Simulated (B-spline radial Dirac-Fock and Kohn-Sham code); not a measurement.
## How the binding energies of Bk¹⁴⁺ add up

System: berkelium as Bk¹⁴⁺, configuration [Xe] 4f14 5d10 5f2 6s2 6p1; nuclear rms radius 5.8153 fm (A = 247).

The computed values come from a radial finite-basis atomic code: Dirac-Fock (average of configuration) total-energy differences with a finite nucleus, the Breit interaction including its frequency dependence, and self-energy and vacuum-polarisation corrections. The model has no electron correlation. Energies are counted from the vacuum level.

All terms are in eV, carry their sign (relaxation lowers the binding energy) and add up to the binding energy; ⟨r⟩ is the mean radius of the orbital in the initial state.

```
  subshell  −ε (Koopmans)  relaxation    Breit  self-energy  vacuum polarisation  binding energy  ⟨r⟩ (bohr)
    K (1s)       132816.6     -103.16  -578.40      -424.87               115.01        131825.2       0.013
   L1 (2s)        25729.0      -59.06   -73.89       -72.09                18.99         25542.9       0.052
L2 (2p1/2)        24839.9      -65.33  -122.41        -8.28                 2.71         24646.6       0.042
L3 (2p3/2)        19838.7      -58.09   -62.50        -6.69                -0.55         19710.9       0.053
   M1 (3s)         6890.0      -30.98   -14.98       -16.94                 4.48          6831.6       0.136
M2 (3p1/2)         6484.5      -32.73   -25.17        -2.38                 0.71          6424.9       0.127
M3 (3p3/2)         5305.1      -28.80   -12.01        -1.80                -0.18          5262.3       0.147
M4 (3d3/2)         4675.2      -32.69   -10.89         1.05                -0.20          4632.5       0.126
M5 (3d5/2)         4445.2      -31.43    -7.22         0.47                -0.18          4406.8       0.132
   N1 (4s)         2048.2      -11.97    -3.59        -4.59                 1.23          2029.3       0.293
N2 (4p1/2)         1861.0      -12.21    -6.13        -0.55                 0.18          1842.3       0.291
N3 (4p3/2)         1540.9      -10.27    -2.51        -0.40                -0.06          1527.7       0.327
N4 (4d3/2)         1245.2      -10.65    -1.94         0.33                -0.07          1232.9       0.322
N5 (4d5/2)         1187.1      -10.10    -1.04         0.19                -0.06          1176.1       0.333
N6 (4f5/2)          796.9      -11.14    -0.16         0.31                -0.05           785.8       0.318
N7 (4f7/2)          781.3      -10.85     0.25         0.25                -0.05           770.9       0.323
   O1 (5s)          674.9       -2.99    -0.89        -1.20                 0.32           670.1       0.600
O2 (5p1/2)          595.6       -2.88    -1.47        -0.10                 0.04           591.2       0.619
O3 (5p3/2)          513.1       -2.22    -0.54        -0.07                -0.02           510.3       0.689
O4 (5d3/2)          391.9       -1.93    -0.32         0.11                -0.02           389.7       0.743
O5 (5d5/2)          378.8       -1.76    -0.13         0.07                -0.02           377.0       0.766
 O6,7 (5f)          246.7       -1.06     0.10         0.07                -0.01           245.8       0.916
   P1 (6s)          278.8       -0.43    -0.26        -0.36                 0.10           277.9       1.159
 P2,3 (6p)          237.0       -0.27    -0.25        -0.02                 0.00           236.4       1.339
```

For the deepest level, K (1s), the Breit terms make up -0.439 % of the binding energy, QED -0.235 % and orbital relaxation -0.078 %.

Going to the tabulated ground configuration of the next ion removes an electron from P2,3 (6p), computed at 236.4 eV. NIST lists 259 ± 12 eV as the ionisation energy of this species (theoretical), +22.58 eV from the computed value. Where a p, d or f shell is open in either ion the computed value averages over both j values and all terms, while the table refers to the lowest levels; that difference holds spin-orbit splitting (largest in heavy or highly charged ions), term energies where several electrons share open shells, and correlation, and it can reach 10 % or more.
